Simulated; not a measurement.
A first, cheap relaxation of `[AlH2][CH]1O[SiH2]1`.

```yaml
crystal:
  periodic: [false, false, false]
  atoms:
    - {symbol: Al, position_ang: [-1.059100, 1.270000, 0.181300]}
    - {symbol: C, position_ang: [0.625000, 0.341500, 0.260800]}
    - {symbol: O, position_ang: [1.018300, -0.032300, -0.999000]}
    - {symbol: Si, position_ang: [0.590200, -1.447700, -0.101000]}
    - {symbol: H, position_ang: [-1.815100, 1.535400, -1.260300]}
    - {symbol: H, position_ang: [-1.807200, 1.842300, 1.509200]}
    - {symbol: H, position_ang: [1.508900, 0.668600, 0.896900]}
    - {symbol: H, position_ang: [-0.668800, -1.950500, -0.742100]}
    - {symbol: H, position_ang: [1.696300, -2.273600, 0.237100]}
basis:
  gaussian: {orbitals: def2-SVP}
hamiltonian: {xc: pbe, dispersion: d4}
relax: {f_tol: 0.03, max_steps: 200}
```

```sh
$ dft run in.yaml --threads 2 --pin off --events-out ev --progress --plain --max-ram 4352MiB
```

Shortened log:

```
Functional definition: PBE
  name "PBE"
  cite "Perdew, Burke & Ernzerhof, Phys. Rev. Lett. 77, 3865 (1996) doi:10.1103/PhysRevLett.77.3865"
  parent pbe
  parameter kappa = 0.804
  parameter beta = 0.06672455060314922
  exchange = pbe_x(kappa = kappa, mu = beta*pi^2/3)
  correlation = pbe_c(beta = beta)
mean field -17619.54364623 eV, -647.5062860434 hartree, gradient 4.1e-5 eV, S^2 0.000000; 0 other end points of the search recorded, 0 dependent functions left out
the calculation of the forces begins
relax step   1: F+E_penalty+E_count = -17619.72964319 eV  Δ(F+E_penalty+E_count) = +0.000e0 eV  max|allowed force component| = 2.774e0 eV/Å  Δτ_max = 0.0000 Å  (25 SCF iters, accepted)
these checks for a lower state are left out or cut short: starts, cluster_reference, orbital_swaps, neighbouring_geometries, increment
mean field -17619.88092365 eV, -647.5186807599 hartree, gradient 1.5e-5 eV, S^2 0.000000; 0 other end points of the search recorded, 0 dependent functions left out
the calculation of the forces begins
relax step   2: F+E_penalty+E_count = -17620.06621956 eV  Δ(F+E_penalty+E_count) = -3.366e-1 eV  max|allowed force component| = 1.626e0 eV/Å  Δτ_max = 0.1132 Å  (28 SCF iters, accepted)
these checks for a lower state are left out or cut short: starts, cluster_reference, orbital_swaps, neighbouring_geometries, increment
mean field -17619.96413339 eV, -647.5217386614 hartree, gradient 2.4e-5 eV, S^2 0.000000; 0 other end points of the search recorded, 0 dependent functions left out
the calculation of the forces begins
relax step   3: F+E_penalty+E_count = -17620.14834675 eV  Δ(F+E_penalty+E_count) = -8.213e-2 eV  max|allowed force component| = 6.255e-1 eV/Å  Δτ_max = 0.0974 Å  (29 SCF iters, accepted)
these checks for a lower state are left out or cut short: starts, cluster_reference, orbital_swaps, neighbouring_geometries, increment
mean field -17619.98431535 eV, -647.5224803349 hartree, gradient 1.9e-5 eV, S^2 0.000000; 0 other end points of the search recorded, 0 dependent functions left out
the calculation of the forces begins
relax step   4: F+E_penalty+E_count = -17620.16903483 eV  Δ(F+E_penalty+E_count) = -2.069e-2 eV  max|allowed force component| = 3.487e-1 eV/Å  Δτ_max = 0.1556 Å  (28 SCF iters, accepted)
these checks for a lower state are left out or cut short: starts, cluster_reference, orbital_swaps, neighbouring_geometries, increment
mean field -17619.98950848 eV, -647.5226711789 hartree, gradient 2.2e-5 eV, S^2 0.000000; 0 other end points of the search recorded, 0 dependent functions left out
the calculation of the forces begins
relax step   5: F+E_penalty+E_count = -17620.17416062 eV  Δ(F+E_penalty+E_count) = -5.126e-3 eV  max|allowed force component| = 1.074e-1 eV/Å  Δτ_max = 0.0523 Å  (28 SCF iters, accepted)
these checks for a lower state are left out or cut short: starts, cluster_reference, orbital_swaps, neighbouring_geometries, increment
mean field -17619.99182676 eV, -647.5227563739 hartree, gradient 2.2e-5 eV, S^2 0.000000; 0 other end points of the search recorded, 0 dependent functions left out
the calculation of the forces begins
relax step   6: F+E_penalty+E_count = -17620.17641585 eV  Δ(F+E_penalty+E_count) = -2.255e-3 eV  max|allowed force component| = 4.766e-2 eV/Å  Δτ_max = 0.0340 Å  (29 SCF iters, accepted)
these checks for a lower state are left out or cut short: starts, cluster_reference, orbital_swaps, neighbouring_geometries, increment
mean field -17619.99214882 eV, -647.5227682094 hartree, gradient 2.2e-5 eV, S^2 0.000000; 0 other end points of the search recorded, 0 dependent functions left out
the calculation of the forces begins
relax step   7: F+E_penalty+E_count = -17620.17669168 eV  Δ(F+E_penalty+E_count) = -2.758e-4 eV  max|allowed force component| = 2.087e-2 eV/Å  Δτ_max = 0.0178 Å  (29 SCF iters, accepted)
mean field -17619.99214882 eV, -647.5227682094 hartree, gradient 2.2e-5 eV, S^2 0.000000; 1 other end points of the search recorded, 0 dependent functions left out
the calculation of the forces begins
Total energy: -17620.17673263 eV, -647.5295515394 hartree
Atom 0 at    -1.098066     1.345722     0.188133 Å, force    -0.006205    -0.001600     0.003325 eV/Å
Atom 1 at     0.625215     0.430005     0.222490 Å, force     0.019014     0.020870    -0.002332 eV/Å
Atom 2 at     1.247133    -0.025584    -1.057547 Å, force    -0.014005    -0.009375    -0.010063 eV/Å
Atom 3 at     0.590758    -1.373968    -0.250801 Å, force     0.020390    -0.006335    -0.002023 eV/Å
Atom 4 at    -1.971284     1.300573    -1.151519 Å, force     0.004256     0.000756     0.001614 eV/Å
Atom 5 at    -1.647959     1.982655     1.551357 Å, force    -0.003618     0.003444    -0.000407 eV/Å
Atom 6 at     1.387758     0.640732     1.005945 Å, force    -0.010836    -0.008245     0.009611 eV/Å
Atom 7 at    -0.605133    -2.011083    -0.882148 Å, force    -0.005219    -0.000640    -0.001017 eV/Å
Atom 8 at     1.560076    -2.335352     0.356989 Å, force    -0.003777     0.001125     0.001291 eV/Å
Dipole moment:    -0.016496    -0.268909     0.231341 e Å
```

It took 13 s on 2 threads of an Arm Neoverse V1 on a shared host, with 0.15 GiB of host memory at the peak.
